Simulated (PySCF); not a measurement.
C6H11FO2S.
Atom-mapped SMILES: `[CH3:1][CH2:2][C@@H:3]1[CH2:4][CH2:5][S:6](=[O:7])(=[O:8])[C@@H:9]1[F:10]`

Cartesian coordinates in Å at the GFN2-xTB level; atoms count from 1:
```xyz
21
C6H11FO2S angstrom
C     -2.733   -0.036    0.087
C     -1.535    0.198   -0.826
C     -0.218    0.299   -0.050
C      0.969    0.644   -0.965
C      2.214    0.702   -0.104
S      1.925   -0.610    1.142
O      1.877   -0.019    2.451
O      2.797   -1.728    0.943
C      0.175   -0.988    0.647
F      0.173   -2.051   -0.204
H     -2.675   -1.012    0.560
H     -2.779    0.725    0.863
H     -3.654    0.006   -0.489
H     -1.461   -0.616   -1.549
H     -1.678    1.128   -1.380
H     -0.305    1.064    0.728
H      0.794    1.590   -1.479
H      1.070   -0.141   -1.717
H      3.131    0.475   -0.637
H      2.305    1.634    0.445
H     -0.402   -1.248    1.533
```

Definitions: NICS(0) = −σiso at the ring centroid; NICS(1) = −σiso and NICS(1)zz = −σzz at ±1 Å along the ring normal z. Level: GIAO PBE0/pcSseg-1 (PySCF, non-relativistic, gas phase) on the GFN2-xTB geometry, one conformer.

Ring bond lengths (Å), with Mayer bond orders in brackets: C3–C4 1.538 (0.97), C4–C5 1.514 (1.04), C5–S6 1.833 (0.86), S6–C9 1.858 (0.79), C9–C3 1.515 (0.96).

Problem. What do the NICS probes read (ppm)?

Solution. 
```
          ring                                             type  NICS(0)  NICS(1), two faces  NICS(1)zz, two faces  rms pucker (Å)  centre to ring atoms, mean (Å)
C3–C4–C5–S6–C9  5-membered ring with S; formal bonds all single     -5.6         -3.4 / -4.1           -0.9 / -2.4            0.22                            1.37
```

Problem. What do they say, and how far can they be read as aromaticity?

Solution. 
- C3–C4–C5–S6–C9: mean NICS(1)zz -1.6 ppm, near zero. C3, C4, C5, S6, C9 have four or more neighbours, so the value isn't read as a sign of a π ring current.

Problem. List the ring angles and the Hirshfeld charges of the ring atoms.

Solution. 
- C3–C4–C5–S6–C9: C3 105.3° (-0.035 e), C4 107.8° (-0.071 e), C5 103.3° (-0.076 e), S6 96.5° (+0.504 e), C9 101.2° (+0.053 e); sum 514.0° against 540° for a flat convex ring.

The PBE0/pcSseg-1 NMR shielding run behind this (21 atoms in its input) took 68 s of wall time on one thread of Intel Xeon Platinum 8488C, with a peak memory of 1.1 GiB. The host was shared, so the time is rough.
